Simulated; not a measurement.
Q: Coulomb parameter of the 5f shell of the thorium ion Th2+ in the model configuration [Rn] 5f1 6d1, as a second difference U = [E(n + 0.25) + E(n - 0.25) - 2 E(n)] / (0.25)^2 with all orbitals relaxed. "Bare": the charge of the atom changes with n. "Screened": the 6d shell takes up the change at fixed total charge, which measures U(5f,5f) + U(6d,6d) - 2 U(5f,6d). All-electron calculation, scalar-relativistic Kohn-Sham, PBE, spin-unpolarised, spherical densities, finite nucleus; Fermi nuclear charge, rms radius 5.7848 fm. Program: a radial shooting solver on a logarithmic mesh with Libxc functionals. Estimate both.

A: U(bare) = 11.199 eV, U(screened by 6d) = 1.624 eV, against the Slater integral F0(5f,5f) = 15.125 eV with frozen orbitals.

Timing: 5 timed runs behind this took 0.19 s of wall time each, on one thread (processor not recorded).
